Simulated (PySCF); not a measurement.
Match the calculated data to a structure.

All candidates are C4H17N3Si3.

- NMR, other nuclei: isotropic shieldings of nuclei other than C and H, by class: 222 (1 N), 223 (1 N), 233 (1 N), 357 (1 Si), 363 (1 Si), 381 (1 Si) ppm [GIAO CAM-B3LYP/pcSseg-1]
- 13C NMR: chemical shifts (computed TMS as zero) by class: 18.9 (1 C), 16.6 (1 C), 16.6 (1 C), -1.4 (1 C) ppm [GIAO CAM-B3LYP/pcSseg-1]
- 1H NMR: chemical shifts (computed TMS as zero) by class: 5.24 (1 H), 5.11 (1 H), 5.09 (1 H), 4.97 (1 H), 1.10 (3 H), 0.96 (3 H), 0.43 (1 H), 0.31 (1 H), 0.29 (1 H), 0.13 (3 H), 0.04 (1 H) ppm [GIAO CAM-B3LYP/pcSseg-1]
- Rotational structure: rotational constants A, B, C: 1.161, 0.612, 0.468 GHz [PBE0-D3(BJ)/def2-SVP]
- Dipole: 0.99 D [CAM-B3LYP/pcSseg-1]

The electronic properties come from PySCF, for the isolated species, density fitting. Levels stand in brackets. Geometry: PBE0-D3(BJ)/def2-SVP, one conformer, isolated molecule. NMR values are class means; diastereotopic atoms form classes of their own.

**Question.** Which candidate is it?
A. `CC(C)[Si@@H]1N[SiH2]N[Si@@H](C)N1`
B. `CC(C)(C)N1[SiH2]N[SiH2]N[SiH2]1`
C. `CCC[Si@@H]1N[SiH2]N[Si@H](C)N1`
D. `N[SiH2]N([SiH3])[SiH2]N1CCCC1`

**Answer.** A. It is `CC(C)[Si@@H]1N[SiH2]N[Si@@H](C)N1`. Numbering: `[CH3:1][CH:2]([CH3:3])[Si@@H:4]1[NH:5][SiH2:6][NH:7][Si@@H:8]([CH3:9])[NH:10]1`. Its formula, C4H17N3Si3, gives 1 degree of unsaturation: 1 ring and 0 π bonds in the structure found. 4 carbons fall into 4 classes; from least to most shielded: chain sp3 carbon bound to silicon [C2] (18.9 ppm), methyl carbon [C1] (16.6 ppm), methyl carbon [C3] (16.6 ppm), Si-methyl carbon [C9] (-1.4 ppm). Hydrogen classes from least to most shielded: 1 H on an SiH2 silicon, Si6 (5.24 ppm), 1 H on an SiH silicon, Si8 (5.11 ppm), 1 H on an SiH2 silicon, Si6 (5.09 ppm), 1 H on an SiH silicon, Si4 (4.97 ppm), 3 H on a methyl carbon, C1 (1.10 ppm), 3 H on a methyl carbon, C3 (0.96 ppm), 1 H on a nitrogen bridging silicon atoms, N10 (0.43 ppm), 1 H on a nitrogen bridging silicon atoms, N7 (0.31 ppm), 1 H on an sp3 carbon bound to silicon, C2 (0.29 ppm), 3 H on an Si-methyl carbon, C9 (0.13 ppm), 1 H on a nitrogen bridging silicon atoms, N5 (0.04 ppm). The other shieldings belong to: 222 ppm, nitrogen bridging silicon atoms [N10]; 223 ppm, nitrogen bridging silicon atoms [N7]; 233 ppm, nitrogen bridging silicon atoms [N5]; 357 ppm, SiH silicon [Si4]; 363 ppm, SiH silicon [Si8]; 381 ppm, SiH2 silicon [Si6]. The optimised geometry has point group C1 and is an asymmetric top.

The others, at the same levels:
- `CC(C)(C)N1[SiH2]N[SiH2]N[SiH2]1` fails: it has 2 carbon classes against 4; its computed 13C shifts are 52.4 (1 C), 32.6 (3 C) ppm, 1H shifts are 5.08 (4 H), 5.05 (2 H), 1.28 (9 H), 0.74 (2 H) ppm and rotational constant A is 1.529 GHz (against 1.161 GHz).
- `CCC[Si@@H]1N[SiH2]N[Si@H](C)N1` fails: its computed 13C shifts are 28.0 (1 C), 20.2 (1 C), 18.0 (1 C), 7.8 (1 C) ppm, 1H shifts are 5.32 (1 H), 5.27 (1 H), 5.26 (1 H), 5.13 (1 H), 1.18 (1 H), 1.09 (3 H), 1.04 (1 H), 0.49 (1 H), 0.27 (1 H), 0.16 (3 H), -0.56 (1 H), -0.91 (1 H), -0.96 (1 H) ppm and smallest rotational constant is 0.390 GHz (against 0.468 GHz).
- `N[SiH2]N([SiH3])[SiH2]N1CCCC1` fails: it has 2 carbon classes against 4; its computed 13C shifts are 49.2 (2 C), 27.1 (2 C) ppm, 1H shifts are 4.82 (2 H), 4.79 (2 H), 4.58 (3 H), 3.10 (4 H), 1.53 (4 H), 0.69 (2 H) ppm and rotational constant A is 1.292 GHz (against 1.161 GHz).

Wall-clock times with 27 atoms in the input: CAM-B3LYP/pcSseg-1 NMR shielding (4 runs), 4.8 to 5.9 min each; PBE0-D3(BJ)/def2-SVP geometry optimisation (4 runs), 21 to 33 min each. They ran on one thread of Intel Xeon at 2.5 GHz. The times give a sense of scale, and aren't a controlled comparison. The hosts were shared, so the times are rough.
